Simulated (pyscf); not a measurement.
**Routes from Cl–In (SMILES [Cl][In]) [singlet] + HO–SiH₃ (SMILES O[SiH3])**

Candidate steps break at most two bonds and form at most two. Each was searched with GFN2-xTB (tblite) first. Structures and frequencies: ωB97X-D3(BJ)/def2-SVP in PySCF. Energies: ωB97M-D3(BJ)/def2-TZVP, kJ/mol, from the separated reactants, singlet surface; ΔG‡ with ideal gas, 1 atm, RRHO with modes under 100 cm⁻¹ raised to 100, one conformer, R ln 2 for chiral ones without a mode under 150 cm⁻¹.

| products | type | ΔE‡ | ΔE | ΔG‡ 298 K | ΔG‡ 900 K | ν‡ (cm⁻¹) |
|---|---|---|---|---|---|---|
| HO–In(SiH₃)–Cl | insertion | 176.3 | +99.2 | 217.9 | 304.3 | 219i |
| H₃Si–O–InH–Cl | insertion | 217.0 | +36.7 | 244.3 | 323.7 | 1344i |

Row 1: On the reactant side the descent ends in a bound adduct, 49.2 kJ/mol under the separated species and 198.2 kJ/mol under the saddle at ωB97X-D3(BJ)/def2-TZVP. The product structure behind ΔE keeps a small imaginary mode (26i cm⁻¹), so it is not a fully relaxed minimum. Row 2: On the reactant side the descent ends in a bound adduct (not fully relaxed), 42.5 kJ/mol under the separated species and 253.8 kJ/mol under the saddle at ωB97X-D3(BJ)/def2-TZVP. 

Candidates for which no direct saddle was found, with how the search ended (this doesn't prove that none exists):
- H₃Si–O–In + HCl: saddle search did not converge

Plain bond fissions and candidates not yet searched are not listed, and one of them may be faster. Each barrier is that of the saddle found; lower ones may exist. Elements past Kr carry the def2 core potentials, without spin-orbit coupling.
